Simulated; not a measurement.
Values are calculated unless marked as measured or tabulated.
H0.5+, 0.5 electrons, occupied as 1s(up 0.5, down 0) (fractional occupations, a model configuration).

Code: a radial shooting solver on a logarithmic mesh with Libxc functionals. Model: non-relativistic Kohn-Sham, PBEsol, spin-polarised, spherical densities, point nucleus.

Energy parts (Ry):
| part | energy |
|---|---|
| total | -0.59333 |
| kinetic | 0.58840 |
| electron-nucleus | -1.08469 |
| Hartree | 0.17022 |
| exchange-correlation | -0.26727 |

Orbitals (lengths in bohr, moments of r in powers of bohr):
[
 {"orbital": "1s up", "occ.": "0.5", "eigenvalue (Ry)": "-0.99830", "<r^2>": "2.525", "<1/r>": "1.085", "<r^4>": "16.04"}
]

The highest occupied level is 1s up at -13.583 eV. The density falls to 0.001 e/bohr^3 at r = 2.44 bohr. Spin moment in Bohr magnetons: 0.5. Summed over all electrons, <r^2> = 1.262 bohr^2, which gives a Langevin (diamagnetic) susceptibility term of -1 x 10^-6 cm^3/mol. Virial ratio -V/T = 2.00838. The electron density at the nucleus is 0.1944 e/bohr^3.

The calculation behind this took 0.05 s of wall time on one thread (processor not recorded).
